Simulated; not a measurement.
Starting geometry of a relaxation: [SH3]−, start shape: pyramidal, angles summing to 284°.

```xyz
4

S      0.0000     0.0000     0.5395
H      1.1512     0.0000    -0.1798
H     -0.5756     0.9969    -0.1798
H     -0.5756    -0.9969    -0.1798
```
Charge -1, spin multiplicity 1.

Q: Does this structure survive relaxation with frozen-core CCSD(T)/def2-TZVPD, restricted as run, and what comes out?

A: After 16 energy evaluations the energy has fallen by 232.9 kJ/mol and it ends as a complex of H2S + H (closest contact S1···H2 3.1 Å, total charge -1). Against the intended bonding: No longer counted as bonds: S1–H2 (1.36 → 3.12 Å). The end point (C2v): first-order saddle, 315i cm⁻¹. The lowest imaginary mode moves mainly H4, H3, H2.
Displaced along the imaginary mode, the structure relaxes by a further 249.6 kJ/mol and now it ends as a complex of HS + H2 (closest contact S1···H3 3.0 Å, total charge -1), SMILES [H][H].[SH-]. No longer counted as bonds: S1–H3 (1.36 → 2.98 Å). Newly counted as bonds: H2–H3 (4.19 → 0.75 Å). The end point (Cs): minimum of the loosely bound pieces.

Final geometry:
```xyz
4

S     -1.0812    -0.8898     0.0027
H      2.0733     1.0812    -0.0052
H      1.3914     0.7674    -0.0035
H     -2.3835    -0.5344     0.0060
```

Which piece holds the charge is not read from the run. At the end point: Distances between the pieces and their soft modes are only loosely converged. Bonds are judged by distance (1.2 times the sum of covalent radii, 1.32 for bridging hydrogen, 1.5 where pieces are held stiffly; atoms across a flat four-ring of two O, N, S or halogen bridges, and doubly bridged s-block atoms, are not joined).
